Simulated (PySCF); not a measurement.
# NQR parameters of W(CO)6 ([O+]#[C-]->[W](<-[C-]#[O+])(<-[C-]#[O+])(<-[C-]#[O+])(<-[C-]#[O+])<-[C-]#[O+], C6O6W)

Cartesian coordinates in Å; atom numbers follow the order of the lines, from 1:
```xyz
13

W     0.0005   -0.0005   -0.0003
C    -0.0103   -0.0031    2.0100
O    -0.0181   -0.0046    3.1469
C     0.0098    0.0036   -2.0106
O     0.0159    0.0079   -3.1473
C     2.0110    0.0084    0.0059
O     3.1478    0.0135    0.0075
C    -2.0099   -0.0092   -0.0078
O    -3.1466   -0.0149   -0.0120
C    -0.0096    2.0099    0.0030
O    -0.0173    3.1466    0.0055
C     0.0108   -2.0105   -0.0014
O     0.0162   -3.1473    0.0004
```

Method: field gradients with picture change at PBE/pcSseg-1 (x2c-TZVPall-2c with s functions decontracted on W), two-component X2C with spin–orbit coupling (screened-nuclear two-electron part), IEF-PCM water, Gaussian nuclear model, GFN2-xTB geometry; PySCF 2.14 with density-fitted X2C routines. The geometry comes from tight binding, so the shape of the complex may be an artefact.

Quadrupole moments (barn): 17O -0.02558.

Task: Give Vzz, the asymmetry η and eQq/h.

Result: 
```tsv
nucleus	atoms	Vzz (au)	η	eQq/h (MHz)
17O	O3/O5/O7/O9/O11/O13	-0.240	0.00	1.44
```

Time and hardware: the PySCF run behind this (13 atoms in its input) took 5.7 min of wall time on one thread of Intel Xeon Platinum 8259CL, with a peak memory of 1.9 GiB. The host was shared with other jobs.
